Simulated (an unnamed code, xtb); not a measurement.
One start relaxed at several levels (xtb for GFN2-xTB, else the unnamed code in def2-TZVP with def2 ECPs; the unnamed code runs unrestricted): [TeCl2]+ (intended: bonds Te1–Cl2, Te1–Cl3), every atom displaced at random, sigma 0.20 A.

```xyz
3

Te     0.1350     0.7010     0.6002
Cl    -1.3440     0.5037    -0.6584
Cl     1.2091    -1.2046     0.0583
```
Charge +1, spin multiplicity 2.

Bonds are judged by distance (1.2 times the sum of covalent radii, 1.32 for bridging hydrogen, 1.5 where pieces are held stiffly; atoms across a flat four-ring of two O, N, S or halogen bridges, and doubly bridged s-block atoms, are not joined).

The multiplicity alone is fixed; the levels may sit in different spatial states.

| level | first stationary point | lowering from it (kcal/mol) | final structure | point group | Cl–Te bonds (Å) | lowest mode (cm⁻¹) | rough cost (core-s, shared machine) |
|---|---|---|---|---|---|---|---|
| GFN2-xTB | minimum | 0.0 | same bonds | C2v | 2.261 | 117 | - |
| PBE | minimum | 0.0 | same bonds | C2v | 2.274 | 134 | 40 |
| r2SCAN0 | minimum | 0.0 | same bonds | C2v | [?] | [?] | 100 |

Estimate the withheld r2SCAN0 entries.


- r2SCAN0, Cl–Te bonds (Å): 2.236
- r2SCAN0, lowest mode (cm⁻¹): 150

Spin–orbit coupling is left out, which matters for heavy atoms.
GFN2-xTB: This xTB method has no spin polarisation; the multiplicity only sets the occupations.
PBE: At the end point <S²> = 0.75.
r2SCAN0: At the end point <S²> = 0.76.
